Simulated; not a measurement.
The nobelium ion No57+, 45 electrons, occupied as [Kr] 4d9.

Calculated with a radial shooting solver on a logarithmic mesh with Libxc functionals: scalar-relativistic Kohn-Sham, LB94 model potential, spin-polarised, spherical densities, finite nucleus; open shells are filled with parallel spins first (spin-orbit coupling, left out, can overturn this in heavy ions); Fermi nuclear charge, rms radius 5.9 fm (estimated from 0.836 A^(1/3) + 0.57 fm).

Energy parts (Ry):
| part | energy |
|---|---|
| kinetic | 85545.0579 |
| electron-nucleus | -166253.7951 |
| Hartree | 13376.9415 |
(The LB94 potential has no energy functional, so no total or exchange-correlation energy is given.)

Orbitals (lengths in bohr, moments of r in powers of bohr; r(90%) holds 90 % of the orbital's charge):
orbital,occ.,eigenvalue (Ry),r(90%),<1/r>,<r^2>,<r>
1s down,1,-11279.79,0.0218,150.0,0.0001921,0.01160
1s up,1,-11279.79,0.0218,150.0,0.0001921,0.01160
2s up,1,-2381.700,0.0764,35.44,0.002828,0.04861
2s down,1,-2381.668,0.0764,35.44,0.002827,0.04861
2p up,3,-1942.323,0.0768,27.68,0.002696,0.04683
2p down,3,-1942.294,0.0768,27.68,0.002696,0.04683
3s up,1,-784.8286,0.184,13.00,0.01792,0.1250
3s down,1,-784.7821,0.184,13.00,0.01792,0.1251
3p up,3,-664.8489,0.196,10.88,0.01998,0.1312
3p down,3,-664.8140,0.196,10.88,0.01998,0.1312
3d up,5,-578.5898,0.184,9.944,0.01671,0.1199
3d down,5,-578.5147,0.184,9.943,0.01671,0.1199
4s up,1,-352.1163,0.362,6.083,0.07334,0.2551
4s down,1,-351.9590,0.362,6.085,0.07331,0.2551
4p up,3,-309.5928,0.391,5.278,0.08466,0.2734
4p down,3,-309.4195,0.391,5.280,0.08465,0.2733
4d up,5,-275.6607,0.398,4.866,0.08550,0.2733
4d down,4,-275.4976,0.398,4.868,0.08548,0.2733

The highest occupied level is 4d down at -3748.3 eV. The electron density at the nucleus is 1.638e+07 e/bohr^3 (large components only). For comparison, the ionisation energy in NIST's Atomic Spectra Database is 3705 eV (theoretical). In exact Kohn-Sham theory the highest level is minus the ionisation energy, but local and semilocal functionals leave it too shallow, through self-interaction and a potential that decays too fast; potentials with the right tail come closer. Summed over all electrons, <r^2> = 1.769 bohr^2, which gives a Langevin (diamagnetic) susceptibility term of -1.4 x 10^-6 cm^3/mol.

The run behind this took 0.19 s on one thread (processor not recorded).
